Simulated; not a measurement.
Values are calculated unless marked as measured or tabulated.
Kinetic energies: the exact non-interacting value of the Kohn-Sham orbitals and orbital-free approximations, as 100 (|E| - |E exact|)/|E exact|, negative where the magnitude is too small. Species: Mn+ [Ar] 3d5 4s1; Am+ [Rn] 5f7 7s1. Code: a radial shooting solver on a logarithmic mesh with Libxc functionals. Model: non-relativistic Kohn-Sham, PBE, spin-polarised, spherical densities, point nucleus. Every spin shell is full or empty, so the densities are truly spherical. Functionals are evaluated on that one density, not self-consistently.

[
 {"functional": "exact (hartree)", "Mn+": "1149.59", "Am+": "27694.8"},
 {"functional": "Thomas-Fermi", "Mn+": "-6.61", "Am+": "-4.35"},
 {"functional": "von Weizsacker", "Mn+": "-47.25", "Am+": "-66.59"},
 {"functional": "TF + vW", "Mn+": "+46.13", "Am+": "+29.06"},
 {"functional": "TF + vW/9", "Mn+": "-0.75", "Am+": "-0.64"},
 {"functional": "Perdew 92", "Mn+": "-0.74", "Am+": "-0.63"},
 {"functional": "Pearson", "Mn+": "-1.32", "Am+": "-0.77"},
 {"functional": "LKT", "Mn+": "+25.48", "Am+": "+14.93"},
 {"functional": "DePristo-Kress", "Mn+": "-0.07", "Am+": "-0.19"},
 {"functional": "Ernzerhof", "Mn+": "-0.30", "Am+": "-0.45"}
]

Cost: of two timed runs behind this, the shorter needed 0.12 s of wall time and the longer 0.23 s, on one thread (processor not recorded).
